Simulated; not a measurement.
Born–Oppenheimer molecular dynamics of ClF$_{2}$HSi (5 atoms, charge 0, multiplicity 1). It starts from a relaxed structure.

Computed with RKS PBE0-D4/cc-pVDZ.

```yaml
ensemble: NVT, Langevin thermostat
time_step: 0.25 fs
steps_asked: 250
set_temperature: 300 K
friction: 0.05 /fs
seed: 851888
```

Frames 0.5 fs apart, positions in Å, forces in eV/Å.

Velocities at 52.5 fs (Å/ps):

```
Si -4.13 0.22 1.41
Cl -5.11 -4.88 1.29
F -5.45 1.57 5.99
F 0.78 -0.01 0.53
H -23.17 33.88 2.83
```

```xyz
5
Properties=species:S:1:pos:R:3:forces:R:3 time_fs=52.5 energy_less_start_eV=0.074 T=431
Si -0.096 -0.075 0.065 0.31 0.08 -0.54
Cl -0.165 -0.056 2.088 -0.07 -0.20 0.46
F 1.480 0.027 -0.377 -0.44 -0.06 0.01
F -0.797 1.342 -0.380 0.07 -0.66 -0.19
H -0.672 -1.344 -0.551 0.12 0.84 0.27
5
Properties=species:S:1:pos:R:3:forces:R:3 time_fs=53.0 energy_less_start_eV=0.060 T=469
Si -0.098 -0.075 0.066 0.33 0.22 -0.45
Cl -0.168 -0.058 2.089 -0.06 -0.20 0.46
F 1.477 0.028 -0.374 -0.40 -0.08 -0.01
F -0.796 1.341 -0.380 0.05 -0.61 -0.19
H -0.684 -1.326 -0.548 0.09 0.67 0.19
5
Properties=species:S:1:pos:R:3:forces:R:3 time_fs=53.5 energy_less_start_eV=0.047 T=528
Si -0.100 -0.075 0.066 0.35 0.38 -0.32
Cl -0.171 -0.060 2.090 -0.06 -0.20 0.44
F 1.474 0.030 -0.372 -0.35 -0.10 -0.03
F -0.795 1.341 -0.380 0.03 -0.55 -0.19
H -0.696 -1.306 -0.545 0.03 0.46 0.10
5
Properties=species:S:1:pos:R:3:forces:R:3 time_fs=54.0 energy_less_start_eV=0.039 T=504
Si -0.102 -0.075 0.066 0.38 0.58 -0.18
Cl -0.174 -0.062 2.090 -0.06 -0.20 0.43
F 1.470 0.031 -0.369 -0.29 -0.12 -0.05
F -0.794 1.340 -0.380 0.01 -0.50 -0.20
H -0.708 -1.286 -0.542 -0.04 0.24 0.00
5
Properties=species:S:1:pos:R:3:forces:R:3 time_fs=54.5 energy_less_start_eV=0.035 T=494
Si -0.104 -0.076 0.066 0.41 0.81 -0.02
Cl -0.176 -0.064 2.091 -0.06 -0.21 0.40
F 1.467 0.033 -0.367 -0.23 -0.14 -0.07
F -0.794 1.340 -0.381 0.00 -0.45 -0.20
H -0.720 -1.265 -0.539 -0.12 -0.01 -0.11
5
Properties=species:S:1:pos:R:3:forces:R:3 time_fs=55.0 energy_less_start_eV=0.036 T=504
Si -0.105 -0.075 0.065 0.44 1.02 0.16
Cl -0.179 -0.066 2.092 -0.05 -0.21 0.37
F 1.464 0.034 -0.364 -0.17 -0.16 -0.10
F -0.793 1.340 -0.381 -0.02 -0.39 -0.20
H -0.734 -1.244 -0.534 -0.20 -0.26 -0.23
5
Properties=species:S:1:pos:R:3:forces:R:3 time_fs=55.5 energy_less_start_eV=0.041 T=460
Si -0.107 -0.075 0.065 0.51 1.21 0.34
Cl -0.182 -0.068 2.094 -0.04 -0.21 0.34
F 1.461 0.036 -0.362 -0.12 -0.18 -0.12
F -0.792 1.339 -0.381 -0.05 -0.31 -0.22
H -0.746 -1.224 -0.530 -0.30 -0.50 -0.35
5
Properties=species:S:1:pos:R:3:forces:R:3 time_fs=56.0 energy_less_start_eV=0.051 T=509
Si -0.109 -0.074 0.065 0.57 1.37 0.52
Cl -0.184 -0.069 2.095 -0.04 -0.22 0.32
F 1.458 0.039 -0.360 -0.06 -0.21 -0.14
F -0.791 1.338 -0.380 -0.08 -0.21 -0.23
H -0.759 -1.204 -0.525 -0.39 -0.74 -0.47
5
Properties=species:S:1:pos:R:3:forces:R:3 time_fs=56.5 energy_less_start_eV=0.060 T=502
Si -0.110 -0.074 0.065 0.60 1.46 0.66
Cl -0.187 -0.071 2.096 -0.03 -0.22 0.31
F 1.455 0.041 -0.356 0.01 -0.23 -0.17
F -0.788 1.338 -0.380 -0.12 -0.10 -0.25
H -0.773 -1.187 -0.522 -0.46 -0.91 -0.55
5
Properties=species:S:1:pos:R:3:forces:R:3 time_fs=57.0 energy_less_start_eV=0.067 T=562
Si -0.112 -0.073 0.065 0.61 1.46 0.75
Cl -0.190 -0.073 2.097 -0.03 -0.22 0.29
F 1.453 0.044 -0.353 0.06 -0.25 -0.19
F -0.785 1.337 -0.380 -0.17 0.01 -0.27
H -0.789 -1.172 -0.522 -0.47 -0.99 -0.59
5
Properties=species:S:1:pos:R:3:forces:R:3 time_fs=57.5 energy_less_start_eV=0.070 T=581
Si -0.113 -0.072 0.066 0.61 1.40 0.79
Cl -0.193 -0.076 2.098 -0.03 -0.22 0.28
F 1.451 0.047 -0.349 0.07 -0.28 -0.20
F -0.783 1.337 -0.380 -0.21 0.11 -0.29
H -0.805 -1.161 -0.524 -0.45 -1.01 -0.58
5
Properties=species:S:1:pos:R:3:forces:R:3 time_fs=58.0 energy_less_start_eV=0.071 T=644
Si -0.115 -0.070 0.067 0.61 1.29 0.80
Cl -0.196 -0.078 2.100 -0.03 -0.23 0.27
F 1.450 0.051 -0.345 0.07 -0.30 -0.20
F -0.780 1.337 -0.379 -0.25 0.21 -0.31
H -0.820 -1.152 -0.526 -0.40 -0.98 -0.56
```

Of the whole run (62 fs, mean temperature of the second half 353 K): The mean temperature of the second half is 18 % above the set value. A run of 0.062 ps of so small a system gives no equilibrium averages.

Run time: 9.5 min on 1 thread of Arm Neoverse V1, on a shared host, peak memory 0.13 GiB.
